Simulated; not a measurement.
Species: Si7Ge22H36 nanodot, form with Ge on sites drawn at random (charge 0, multiplicity 1).

The numbers are results of PBE-D3(BJ)/def2-SVP, not measurements. No frequencies were computed at this level.

Input:
```yaml
crystal:
  periodic: [false, false, false]
  atoms:
    - { symbol: Si, position_ang: [-0.008166, -0.004973, 0.002463] }
    - { symbol: Ge, position_ang: [-1.377699, -1.423474, 1.5112] }
    - { symbol: Ge, position_ang: [-1.458847, 1.416605, -1.415706] }
    - { symbol: Ge, position_ang: [1.410076, -1.438263, -1.427396] }
    - { symbol: Ge, position_ang: [1.504916, 1.426955, 1.333288] }
    - { symbol: Ge, position_ang: [-2.774261, -2.804018, 0.005459] }
    - { symbol: Ge, position_ang: [-2.716086, -0.104685, -2.930455] }
    - { symbol: Ge, position_ang: [-2.877026, 0.092992, 2.775] }
    - { symbol: Ge, position_ang: [-2.945511, 2.706701, 0.103537] }
    - { symbol: Ge, position_ang: [-0.06612, -2.779534, -2.909779] }
    - { symbol: Si, position_ang: [-0.049998, -2.818656, 2.974579] }
    - { symbol: Ge, position_ang: [0.050055, 2.928089, -2.684966] }
    - { symbol: Ge, position_ang: [0.04035, 2.799366, 2.791664] }
    - { symbol: Ge, position_ang: [2.778914, -2.837345, 0.103372] }
    - { symbol: Ge, position_ang: [2.872181, 0.078813, -2.736493] }
    - { symbol: Ge, position_ang: [2.926541, -0.110725, 2.672162] }
    - { symbol: Ge, position_ang: [2.858968, 2.846096, -0.200957] }
    - { symbol: Ge, position_ang: [-4.110138, -1.540271, -1.562304] }
    - { symbol: Si, position_ang: [-4.373274, 1.484504, 1.559635] }
    - { symbol: Ge, position_ang: [-1.499371, -4.164142, -1.531163] }
    - { symbol: Si, position_ang: [-1.475428, -1.539092, -4.37035] }
    - { symbol: Ge, position_ang: [-1.499316, 1.528946, 4.156523] }
    - { symbol: Ge, position_ang: [-1.557016, 4.100176, 1.522484] }
    - { symbol: Ge, position_ang: [1.374723, -4.13031, 1.612583] }
    - { symbol: Ge, position_ang: [1.519928, -1.466722, 4.121372] }
    - { symbol: Ge, position_ang: [1.511512, 1.577144, -4.0629] }
    - { symbol: Si, position_ang: [1.524262, 4.344214, -1.47395] }
    - { symbol: Si, position_ang: [4.296428, -1.645006, 1.484367] }
    - { symbol: Si, position_ang: [4.312891, 1.541686, -1.550132] }
    - { symbol: H, position_ang: [-3.697197, -3.727099, 0.815471] }
    - { symbol: H, position_ang: [-3.681122, 0.758449, -3.758662] }
    - { symbol: H, position_ang: [-3.662326, -0.785825, 3.761722] }
    - { symbol: H, position_ang: [-3.76738, 3.671764, -0.765071] }
    - { symbol: H, position_ang: [0.831949, -3.727138, -3.718979] }
    - { symbol: H, position_ang: [-0.90162, -3.616446, 3.869327] }
    - { symbol: H, position_ang: [-0.820336, 3.749585, -3.646944] }
    - { symbol: H, position_ang: [0.858915, 3.756406, 3.671754] }
    - { symbol: H, position_ang: [3.549822, -3.854208, -0.750826] }
    - { symbol: H, position_ang: [3.679234, -0.770393, -3.729538] }
    - { symbol: H, position_ang: [3.796653, 0.746404, 3.603981] }
    - { symbol: H, position_ang: [3.740664, 3.691854, 0.729739] }
    - { symbol: H, position_ang: [-4.797707, -2.542302, -2.483234] }
    - { symbol: H, position_ang: [-5.324188, -0.860755, -0.948099] }
    - { symbol: H, position_ang: [-5.386977, 0.704725, 0.844401] }
    - { symbol: H, position_ang: [-5.054864, 2.407423, 2.4771] }
    - { symbol: H, position_ang: [-2.490539, -4.850458, -2.464866] }
    - { symbol: H, position_ang: [-0.815699, -5.371682, -0.916061] }
    - { symbol: H, position_ang: [-2.404433, -2.453867, -5.048351] }
    - { symbol: H, position_ang: [-0.726245, -0.804053, -5.392554] }
    - { symbol: H, position_ang: [-2.404598, 2.545604, 4.843374] }
    - { symbol: H, position_ang: [-0.873119, 0.854846, 5.364781] }
    - { symbol: H, position_ang: [-2.491871, 4.752675, 2.536596] }
    - { symbol: H, position_ang: [-1.003945, 5.344583, 0.845085] }
    - { symbol: H, position_ang: [0.701372, -5.318088, 0.952149] }
    - { symbol: H, position_ang: [2.338164, -4.862119, 2.538796] }
    - { symbol: H, position_ang: [0.955891, -0.705962, 5.305974] }
    - { symbol: H, position_ang: [2.463495, -2.415364, 4.850554] }
    - { symbol: H, position_ang: [0.862951, 0.967033, -5.293779] }
    - { symbol: H, position_ang: [2.477854, 2.546459, -4.741812] }
    - { symbol: H, position_ang: [0.825792, 5.345326, -0.664122] }
    - { symbol: H, position_ang: [2.378673, 5.060908, -2.432438] }
    - { symbol: H, position_ang: [4.935336, -2.563662, 2.43433] }
    - { symbol: H, position_ang: [5.361497, -0.98909, 0.721015] }
    - { symbol: H, position_ang: [5.341419, 0.836079, -0.779051] }
    - { symbol: H, position_ang: [5.011, 2.413314, -2.504903] }
basis:
  gaussian: { orbitals: def2-svp }
hamiltonian:
  xc: pbe
  dispersion: d3bj
relax:
  max_steps: 150
  f_tol: 0.02
scf:
  lower_state_search: "off"
```

Output:

```
Functional definition: PBE
these checks for a lower state are left out or cut short: stability, starts, cluster_reference, orbital_swaps, neighbouring_geometries, increment
11182 factors; their error is unknown
mean field evaluation 1: about -1298745.8192 eV, gradient 9.2e1 eV
mean field evaluation 2: about -1298735.5949 eV, gradient 1.2e2 eV
mean field evaluation 4: about -1298756.7249 eV, gradient 1.1e1 eV
mean field evaluation 8: about -1298757.0185 eV, gradient 1.2e0 eV
mean field evaluation 16: about -1298756.1274 eV, gradient 3.5e-3 eV
mean field -1298756.12740932 eV, -47728.4073537711 hartree, gradient 2.2e-6 eV, S^2 0.000000; 0 other end points of the search recorded, 0 dependent functions left out
reference -1298756.12751801 eV, -47728.4073577655 hartree; 419, 419 occupied and 591, 591 virtual orbitals, 11182 factors
relax step   1: F+E_penalty+E_count = -1298761.04706240 eV  Δ(F+E_penalty+E_count) = +0.000e0 eV  max|allowed force component| = 7.652e-1 eV/Å  Δτ_max = 0.0000 Å  (23 SCF iters, accepted)
these checks for a lower state are left out or cut short: stability, starts, cluster_reference, orbital_swaps, neighbouring_geometries, increment
11182 factors; their error is unknown
mean field evaluation 32: about -1298756.8345 eV, gradient 3.2e-4 eV
mean field -1298756.83451308 eV, -47728.4333393549 hartree, gradient 1.2e-6 eV, S^2 0.000000; 0 other end points of the search recorded, 0 dependent functions left out
reference -1298756.83462023 eV, -47728.4333432926 hartree; 419, 419 occupied and 591, 591 virtual orbitals, 11182 factors
relax step   2: F+E_penalty+E_count = -1298761.80041932 eV  Δ(F+E_penalty+E_count) = -7.534e-1 eV  max|allowed force component| = 4.161e-1 eV/Å  Δτ_max = 0.1909 Å  (26 SCF iters, accepted)
these checks for a lower state are left out or cut short: stability, starts, cluster_reference, orbital_swaps, neighbouring_geometries, increment
11182 factors; their error is unknown
mean field -1298757.13745650 eV, -47728.4444723205 hartree, gradient 9.9e-7 eV, S^2 0.000000; 0 other end points of the search recorded, 0 dependent functions left out
reference -1298757.13756434 eV, -47728.4444762835 hartree; 419, 419 occupied and 591, 591 virtual orbitals, 11182 factors
relax step   3: F+E_penalty+E_count = -1298762.07986586 eV  Δ(F+E_penalty+E_count) = -2.794e-1 eV  max|allowed force component| = 9.874e-2 eV/Å  Δτ_max = 0.1039 Å  (22 SCF iters, accepted)
these checks for a lower state are left out or cut short: stability, starts, cluster_reference, orbital_swaps, neighbouring_geometries, increment
11182 factors; their error is unknown
mean field -1298757.15362159 eV, -47728.4450663764 hartree, gradient 1.7e-6 eV, S^2 0.000000; 0 other end points of the search recorded, 0 dependent functions left out
reference -1298757.15372949 eV, -47728.4450703419 hartree; 419, 419 occupied and 591, 591 virtual orbitals, 11182 factors
relax step   4: F+E_penalty+E_count = -1298762.10587972 eV  Δ(F+E_penalty+E_count) = -2.601e-2 eV  max|allowed force component| = 2.994e-2 eV/Å  Δτ_max = 0.0765 Å  (21 SCF iters, accepted)
these checks for a lower state are left out or cut short: stability, starts, cluster_reference, orbital_swaps, neighbouring_geometries, increment
11182 factors; their error is unknown
mean field -1298757.15401141 eV, -47728.4450807021 hartree, gradient 2.2e-6 eV, S^2 0.000000; 0 other end points of the search recorded, 0 dependent functions left out
reference -1298757.15411942 eV, -47728.4450846715 hartree; 419, 419 occupied and 591, 591 virtual orbitals, 11182 factors
relax step   5: F+E_penalty+E_count = -1298762.10918261 eV  Δ(F+E_penalty+E_count) = -3.303e-3 eV  max|allowed force component| = 4.415e-2 eV/Å  Δτ_max = 0.0605 Å  (21 SCF iters, accepted)
these checks for a lower state are left out or cut short: stability, starts, cluster_reference, orbital_swaps, neighbouring_geometries, increment
11182 factors; their error is unknown
mean field -1298757.16018643 eV, -47728.4453076300 hartree, gradient 9.9e-7 eV, S^2 0.000000; 0 other end points of the search recorded, 0 dependent functions left out
reference -1298757.16029448 eV, -47728.4453116005 hartree; 419, 419 occupied and 591, 591 virtual orbitals, 11182 factors
relax step   6: F+E_penalty+E_count = -1298762.11434944 eV  Δ(F+E_penalty+E_count) = -5.167e-3 eV  max|allowed force component| = 1.116e-2 eV/Å  Δτ_max = 0.0321 Å  (22 SCF iters, accepted)
Total energy: -1298762.11445749 eV, -47728.6273737331 hartree
Atom 0 at     0.006036    -0.000770     0.000364 Å, force     0.000096     0.000313     0.000906 eV/Å
Atom 1 at    -1.370841    -1.390373     1.403371 Å, force    -0.005447    -0.001650    -0.000666 eV/Å
Atom 2 at    -1.390598     1.384467    -1.384681 Å, force    -0.001677     0.001762    -0.001364 eV/Å
Atom 3 at     1.392807    -1.388056    -1.392699 Å, force     0.002958     0.000341    -0.003805 eV/Å
Atom 4 at     1.408683     1.390726     1.373569 Å, force     0.001420     0.004757     0.000397 eV/Å
Atom 5 at    -2.792756    -2.829580    -0.001607 Å, force    -0.000742    -0.000458     0.001032 eV/Å
Atom 6 at    -2.788304    -0.030739    -2.833435 Å, force    -0.000534     0.001420    -0.001291 eV/Å
Atom 7 at    -2.810757     0.021406     2.816066 Å, force     0.000538    -0.001464    -0.001907 eV/Å
Atom 8 at    -2.841677     2.778232     0.032118 Å, force    -0.000099     0.002569    -0.000779 eV/Å
Atom 9 at    -0.011847    -2.791867    -2.844819 Å, force    -0.000700     0.001591    -0.000907 eV/Å
Atom 10 at    -0.003337    -2.776763     2.821571 Å, force     0.005732    -0.000747    -0.005377 eV/Å
Atom 11 at     0.018363     2.840050    -2.783288 Å, force    -0.005809    -0.000183     0.003200 eV/Å
Atom 12 at     0.011995     2.823049     2.807460 Å, force    -0.000447    -0.000401     0.001670 eV/Å
Atom 13 at     2.791220    -2.826435     0.032009 Å, force    -0.000301     0.002589     0.001100 eV/Å
Atom 14 at     2.834633     0.030107    -2.796217 Å, force     0.003168    -0.003083    -0.001499 eV/Å
Atom 15 at     2.843652    -0.037744     2.772195 Å, force    -0.004466     0.001806    -0.003067 eV/Å
Atom 16 at     2.819848     2.817419    -0.051715 Å, force     0.000018    -0.000601     0.000015 eV/Å
Atom 17 at    -4.215896    -1.541355    -1.529913 Å, force     0.002500    -0.004842     0.000883 eV/Å
Atom 18 at    -4.213850     1.476255     1.515755 Å, force     0.001704     0.001058     0.001608 eV/Å
Atom 19 at    -1.506732    -4.238149    -1.545144 Å, force    -0.005046    -0.001440     0.001111 eV/Å
Atom 20 at    -1.482321    -1.488509    -4.228698 Å, force    -0.003170    -0.003677    -0.001651 eV/Å
Atom 21 at    -1.507493     1.536191     4.239706 Å, force    -0.000952     0.003337     0.002844 eV/Å
Atom 22 at    -1.538854     4.226397     1.523692 Å, force    -0.000537    -0.001152     0.006811 eV/Å
Atom 23 at     1.454009    -4.209203     1.557536 Å, force     0.002498     0.004720     0.004117 eV/Å
Atom 24 at     1.506007    -1.514970     4.203399 Å, force     0.003331    -0.007066    -0.002292 eV/Å
Atom 25 at     1.540378     1.556553    -4.216187 Å, force     0.003806     0.000754     0.000249 eV/Å
Atom 26 at     1.502573     4.220253    -1.491751 Å, force     0.011157    -0.003027    -0.011075 eV/Å
Atom 27 at     4.208877    -1.543518     1.487546 Å, force     0.001028    -0.000335     0.003296 eV/Å
Atom 28 at     4.218383     1.514415    -1.509120 Å, force     0.000798     0.003613    -0.001398 eV/Å
Atom 29 at    -3.674919    -3.719196     0.930922 Å, force     0.000654    -0.000078     0.000994 eV/Å
Atom 30 at    -3.675391     0.899398    -3.720025 Å, force    -0.001219    -0.000263     0.000363 eV/Å
Atom 31 at    -3.691203    -0.911810     3.706050 Å, force     0.001514    -0.001492    -0.002025 eV/Å
Atom 32 at    -3.743481     3.651216    -0.896749 Å, force     0.000744     0.001256     0.000373 eV/Å
Atom 33 at     0.925187    -3.665899    -3.736855 Å, force     0.001033    -0.000367    -0.001211 eV/Å
Atom 34 at    -0.917189    -3.610638     3.690241 Å, force    -0.004288    -0.003338     0.001398 eV/Å
Atom 35 at    -0.915813     3.731898    -3.660806 Å, force     0.001493    -0.001704    -0.001451 eV/Å
Atom 36 at     0.948682     3.717038     3.680562 Å, force     0.000065     0.001728     0.002011 eV/Å
Atom 37 at     3.655542    -3.744893    -0.888129 Å, force     0.001980    -0.000070     0.001840 eV/Å
Atom 38 at     3.722835    -0.897391    -3.684437 Å, force    -0.000361     0.001651    -0.000670 eV/Å
Atom 39 at     3.745165     0.879939     3.656788 Å, force    -0.002087    -0.002360     0.003161 eV/Å
Atom 40 at     3.708382     3.703712     0.876982 Å, force    -0.001962    -0.001936    -0.000514 eV/Å
Atom 41 at    -4.865866    -2.553576    -2.522973 Å, force    -0.000261     0.002057    -0.000693 eV/Å
Atom 42 at    -5.360152    -0.786087    -0.802509 Å, force    -0.001823     0.002044     0.002985 eV/Å
Atom 43 at    -5.279667     0.713872     0.775735 Å, force    -0.001144     0.000921    -0.000363 eV/Å
Atom 44 at    -4.897084     2.430956     2.465958 Å, force    -0.001288     0.000715     0.001640 eV/Å
Atom 45 at    -2.521979    -4.887732    -2.535508 Å, force     0.002131     0.000833    -0.000941 eV/Å
Atom 46 at    -0.739285    -5.382559    -0.829892 Å, force     0.000792     0.000148     0.001677 eV/Å
Atom 47 at    -2.430510    -2.438908    -4.920995 Å, force    -0.000417    -0.000187     0.001081 eV/Å
Atom 48 at    -0.730338    -0.728715    -5.288133 Å, force    -0.000477     0.000256     0.000720 eV/Å
Atom 49 at    -2.502276     2.545585     4.891686 Å, force    -0.000839    -0.002657    -0.000866 eV/Å
Atom 50 at    -0.773793     0.783199     5.382054 Å, force     0.000602    -0.000237    -0.000105 eV/Å
Atom 51 at    -2.529416     4.870669     2.542291 Å, force     0.000252    -0.000647    -0.002377 eV/Å
Atom 52 at    -0.829595     5.375379     0.758550 Å, force     0.003108     0.000906    -0.002568 eV/Å
Atom 53 at     0.687773    -5.330060     0.805331 Å, force    -0.000318    -0.000147    -0.002502 eV/Å
Atom 54 at     2.441566    -4.890755     2.553756 Å, force     0.000256    -0.000502    -0.002016 eV/Å
Atom 55 at     0.778814    -0.728368     5.326527 Å, force    -0.002243     0.000664     0.001570 eV/Å
Atom 56 at     2.482068    -2.524773     4.881678 Å, force    -0.001982     0.000787     0.001518 eV/Å
Atom 57 at     0.801425     0.823333    -5.367197 Å, force    -0.001968    -0.003303    -0.000586 eV/Å
Atom 58 at     2.544212     2.564306    -4.856817 Å, force    -0.001616    -0.001108    -0.000331 eV/Å
Atom 59 at     0.769761     5.278813    -0.713298 Å, force    -0.001900     0.002274     0.002091 eV/Å
Atom 60 at     2.437123     4.913342    -2.455146 Å, force     0.001647    -0.001848     0.001996 eV/Å
Atom 61 at     4.863050    -2.500261     2.456362 Å, force     0.000275     0.000566     0.000018 eV/Å
Atom 62 at     5.297918    -0.828439     0.734969 Å, force     0.000551     0.002905    -0.000629 eV/Å
Atom 63 at     5.285789     0.783019    -0.741481 Å, force     0.000845     0.000040     0.000126 eV/Å
Atom 64 at     4.900466     2.456895    -2.472581 Å, force    -0.002573     0.001989     0.002120 eV/Å
Dipole moment:    -0.004649    -0.001615    -0.000088 e Å
Checks for a lower state left out: stability, starts, cluster_reference, orbital_swaps, neighbouring_geometries, increment
```

Cost: about 24 core-minutes (a rough figure).
